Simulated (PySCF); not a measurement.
This PySCF input asks for the NMR shieldings of SMILES C=[C](C)[Ge@H]([SiH3])[SiH2]F, C₃H₁₁FGeSi₂; the geometry comes from GFN2-xTB.

```python
import basis_set_exchange as bse
import numpy as np
from pyscf import gto, dft
from pyscf.prop import nmr

atoms = """
C    -1.111695   -1.845905   -0.974897
C    -1.064696   -0.691520   -0.326996
C    -2.309915    0.016557    0.105959
Ge    0.642836    0.211503    0.099985
Si    0.520915    2.485198   -0.522716
Si    2.425286   -1.156807   -0.567899
F     3.754135   -0.248520   -0.422523
H    -2.044232   -2.338181   -1.215177
H    -0.213750   -2.353116   -1.296619
H    -3.205059   -0.558545   -0.126060
H    -2.376243    0.985982   -0.390544
H    -2.277642    0.200293    1.180281
H     0.628876    0.186049    1.633205
H    -0.373876    3.235243    0.362968
H    -0.006671    2.600366   -1.886317
H     1.839539    3.115938   -0.479864
H     2.719517   -2.315820    0.266994
H     2.443917   -1.522395   -1.980956
"""
names = dict.fromkeys(["C", "Ge", "Si", "F", "H"], "pcSseg-1")
basis = {el: gto.basis.parse(bse.get_basis(n, elements=[el], fmt="nwchem")) for el, n in names.items()}
mol = gto.M(atom=atoms, basis=basis, charge=0, verbose=0)
mf = dft.RKS(mol, xc="PBE0")
mf.grids.level = 2
mf.grids.alignment = dft.numint.BLKSIZE   # the property module wants whole blocks of grid points
mf.conv_tol = 1e-9
mf.kernel()

calc = nmr.RKS(mf)   # GIAO
C = mf.mo_coeff
Co = C[:, mf.mo_occ > 0]
resp = mf.gen_response(singlet=True, hermi=2)
def vind(x):   # induced exchange potential for any number of trial vectors
    d = np.einsum("pi,xij,qj->xpq", C, 2 * x.reshape(-1, C.shape[1], Co.shape[1]), Co, optimize=True)
    return np.einsum("xpq,pi,qj->xij", resp(d - d.transpose(0, 2, 1)), C, Co, optimize=True).ravel()
mo1, _ = nmr.rhf.solve_mo1(calc, with_cphf=vind)
sigma = calc.kernel(mo1)
for i, s in enumerate(sigma):   # ppm
    print("%2d %-2s %9.2f" % (i, mol.atom_pure_symbol(i), np.trace(s) / 3))
```

Q: What does it print?

A: 
```
 0 C      54.20
 1 C      30.90
 2 C     155.80
 3 Ge   1604.58
 4 Si    458.05
 5 Si    331.49
 6 F     434.09
 7 H      25.85
 8 H      26.78
 9 H      29.70
10 H      29.71
11 H      29.65
12 H      27.44
13 H      27.89
14 H      28.00
15 H      27.97
16 H      25.68
17 H      25.78
```

These numbers come from an equivalent density-fitted implementation of the same equations, which agrees with the script to about 0.01 ppm for H and up to a few tenths of a ppm for heavy atoms, so last digits may differ.

Relativistic effects, spin–orbit coupling among them, are left out; they matter for Ge and for the light atoms bonded to it.

Size and cost of the density-fitted run: 212 basis functions, 96 s wall time on 1 thread of an Arm Neoverse N1, shared host; peak memory 1.1 GiB.
